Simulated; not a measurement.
Reactions of C$_{2}$H$_{6}$AlGeN, SMILES `[CH3][GeH2][AlH][C]#N`.

Isolated molecules relaxed with PBE0-D4/def2-TZVP; ΔE leaves out vibrations. CBS: MP2 limit from def2 TZ/QZ plus the TZ coupled-cluster correction, frozen cores. This one scheme is used for every species. Functionals use def2-TZVPP. For Br, Ge outer-core shells are correlated without core-valence functions, which leaves a few kJ/mol of doubt a bond. Scalar relativity is left out up to krypton. One conformer a species, not always the lowest.

```tsv
reaction	B2PLYP (kJ/mol)	PBE-D4 (kJ/mol)	CCSD/CBS(def2) (kJ/mol)	PBE0-D4 (kJ/mol)	CCSD(T)/CBS(def2) (kJ/mol)
`[CH3][GeH2][AlH][C]#N` + `CC1=CC1` → `[CH3][GeH2][C]1=CC1` + `[CH3][AlH][C]#N`	-9	6	-9	4	-10
`[CH3][GeH2][AlH][C]#N` + `CC(F)Br` → `[CH3][AlH][GeH2][CH3]` + `N#CC(F)Br`	103	88	110	96	108
`[CH3][GeH2][AlH][C]#N` + `CCl` → `N#[C][AlH][Cl]` + `[CH3][GeH2][CH3]`	-193	-173	-194	-180	-193
`[CH3][GeH2][AlH][C]#N` + `OC=S` → `[CH3][GeH2][O]C=S` + `N#[C][AlH2]`	-18	3	-12	1	-12
`[CH3][GeH2][AlH][C]#N` + `C[SiH](Cl)[GeH3]` → `[CH3][GeH2][AlH][Cl]` + `C[SiH]([GeH3])C#N`	-44	-44	-42	-44	-43
`[CH3][GeH2][AlH][C]#N` + `COC=S` → `[CH3][GeH2][O]C=S` + `[CH3][AlH][C]#N`	-105	-87	-103	-91	-103
`[CH3][GeH2][AlH][C]#N` + `BOC` → `B[O][GeH2][CH3]` + `[CH3][AlH][C]#N`	-103	-84	-102	-89	-102
`[CH3][GeH2][AlH][C]#N` + CH₃OH → `[CH3][GeH2][CH3]` + `N#[C][AlH][OH]`	-205	-181	-204	-185	-204
`[CH3][GeH2][AlH][C]#N` + `C#CO` → `C#C[O][GeH2][CH3]` + `N#[C][AlH2]`	-30	-11	-24	-13	-24
`[CH3][GeH2][AlH][C]#N` + `CCS` → `[CH3][GeH2][CH2]S` + `[CH3][AlH][C]#N`	-5	3	-6	2	-7
```

Largest T1 diagnostic: 0.018, for `OC=S`.

Wall-clock times of runs on species here (5 to 13 atoms): PBE-D4/def2-TZVPP single point (25 runs), 0.5 to 3.9 s each on 2 to 4 threads, plus one NVIDIA H100 GPU for one of the runs; PBE0-D4/def2-TZVP vibrational analysis (18 runs), 10 s to 5.5 min each on 2 to 4 threads. They ran on various AMD EPYC, Arm Neoverse and Intel Xeon processors (where recorded). Some hosts and some GPUs were shared, and the program was a development build.
